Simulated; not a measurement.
Lr20+, configuration [Hg] 5f3 (the NIST ground configuration).

Calculated with a radial shooting solver on a logarithmic mesh with Libxc functionals: scalar-relativistic Kohn-Sham, LB94 model potential, spin-polarised, spherical densities, finite nucleus; open shells are filled with parallel spins first (spin-orbit coupling, left out, can overturn this in heavy ions); Fermi nuclear charge, rms radius 5.95 fm (estimated from 0.836 A^(1/3) + 0.57 fm).

Energy parts (eV):
kinetic: 1267619.56
electron-nucleus: -2601464.07
Hartree: 332538.72
(The LB94 potential has no energy functional, so no total or exchange-correlation energy is given.)

Orbitals (lengths in bohr, moments of r in powers of bohr):
| orbital | occ. | eigenvalue (eV) | <r^4> | <1/r> | <r^2> |
|---|---|---|---|---|---|
| 1s down | 1 | -154683.6 | 1.038e-07 | 153.2 | 0.0001863 |
| 1s up | 1 | -154683.6 | 1.038e-07 | 153.2 | 0.0001863 |
| 2s down | 1 | -30675.52 | 0.00001335 | 36.19 | 0.002739 |
| 2s up | 1 | -30675.48 | 0.00001335 | 36.19 | 0.002739 |
| 2p down | 3 | -24398.78 | 0.00001394 | 28.04 | 0.002632 |
| 2p up | 3 | -24398.75 | 0.00001394 | 28.04 | 0.002632 |
| 3s up | 1 | -8376.388 | 0.0004698 | 13.15 | 0.01762 |
| 3s down | 1 | -8376.151 | 0.0004697 | 13.15 | 0.01762 |
| 3p up | 3 | -6677.800 | 0.0006202 | 10.91 | 0.01991 |
| 3p down | 3 | -6677.475 | 0.0006201 | 10.91 | 0.01991 |
| 3d up | 5 | -5455.166 | 0.0004884 | 9.970 | 0.01678 |
| 3d down | 5 | -5454.949 | 0.0004882 | 9.971 | 0.01678 |
| 4s up | 1 | -2612.708 | 0.008984 | 5.767 | 0.07947 |
| 4s down | 1 | -2612.097 | 0.008992 | 5.765 | 0.07951 |
| 4p up | 3 | -2061.094 | 0.01330 | 4.896 | 0.09602 |
| 4p down | 3 | -2060.739 | 0.01332 | 4.894 | 0.09607 |
| 4d up | 5 | -1595.126 | 0.01611 | 4.418 | 0.1032 |
| 4d down | 5 | -1594.818 | 0.01613 | 4.416 | 0.1033 |
| 4f up | 7 | -1134.652 | 0.01544 | 4.088 | 0.09538 |
| 4f down | 7 | -1134.156 | 0.01546 | 4.087 | 0.09546 |
| 5s up | 1 | -957.7222 | 0.1319 | 2.747 | 0.3091 |
| 5s down | 1 | -957.4398 | 0.1314 | 2.751 | 0.3085 |
| 5p up | 3 | -772.1412 | 0.2154 | 2.334 | 0.3937 |
| 5p down | 3 | -771.3515 | 0.2143 | 2.338 | 0.3927 |
| 5d up | 5 | -602.5428 | 0.3412 | 2.027 | 0.4902 |
| 5d down | 5 | -601.3491 | 0.3391 | 2.032 | 0.4885 |
| 6s up | 1 | -466.1900 | 1.458 | 1.425 | 1.046 |
| 6s down | 1 | -464.2856 | 1.459 | 1.425 | 1.047 |
| 5f up | 3 | -438.2874 | 0.6059 | 1.709 | 0.6392 |
| 5f down | 0 | -436.7819 | 0.6018 | 1.715 | 0.6366 |

The highest occupied level is 5f up at -438.29 eV. For comparison, the ionisation energy in NIST's Atomic Spectra Database is 459 eV (theoretical). In exact Kohn-Sham theory the highest level is minus the ionisation energy, but local and semilocal functionals leave it too shallow, through self-interaction and a potential that decays too fast; potentials with the right tail come closer. The density falls to 0.001 e/bohr^3 at r = 1.90 bohr. The electron density at the nucleus is 1.787e+07 e/bohr^3 (large components only). The spin density at the nucleus is -47.94 e/bohr^3 (1s 0.05, 2s 1.62, 3s -30.57, 4s 53.15, 5s -78.17, 6s 5.99).

Cost: the calculation behind this took 0.37 s (wall time) on one thread (processor not recorded).
